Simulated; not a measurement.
Consider the redistribution: `[OH][Zr]([F])([F])[SH]` + `CCB[SeH]` → `[OH][Zr]([F])([F])[SeH]` + `CCBS`.

Calculated with an electronic-structure code (gas phase, PBE0-D4/def2-TZVP geometries, no zero-point term in ΔE). CCSD(T)/CBS adds triple-zeta CCSD(T) − MP2 to the extrapolated MP2 energy (def2 sets, frozen cores). This one scheme is used for every species. DFT in def2-TZVPP. def2 core potentials past Kr. For Se, Zr outer-core shells are correlated without core-valence functions, which leaves a few kJ/mol of doubt a bond. Scalar relativity is left out up to krypton. One conformer a species, not always the lowest.

```json
{"level": "ωB97X-V", "ΔE (kJ/mol)": "-16.4"}
{"level": "PBE0", "ΔE (kJ/mol)": "-16.9"}
{"level": "MP2/CBS(def2)", "ΔE (kJ/mol)": "-15.2"}
{"level": "CCSD/CBS(def2)", "ΔE (kJ/mol)": "-15.1"}
```

Problem. What does CCSD(T)/CBS give? (Estimate.)

Solution. Computed: -14.8 kJ/mol. The listed levels differ from it by -1.6, -2.1, -0.4, -0.3 kJ/mol.

Largest T1 diagnostic among the species: 0.017.

In def2-TZVPP, CCSD(T) changes the Hartree–Fock value by +4.4 kJ/mol (the triples alone add +0.3 kJ/mol) and MP2 changes it by +4.0 kJ/mol.

CCSD(T)/CBS has its own doubt, a few kJ/mol and more with outer-core shells, so smaller differences from it don't rank the levels.

Wall-clock times of runs on species here (7 to 11 atoms): PBE0-D4/def2-TZVPP single point (4 runs), 1.8 to 7 s each; PBE0-D4/def2-TZVP vibrational analysis (2 runs), 58 s to 4.3 min each. They ran on 2 to 4 threads of various AMD EPYC, Arm Neoverse and Intel Xeon processors (where recorded). Some hosts were shared with other jobs. The program was a development build.
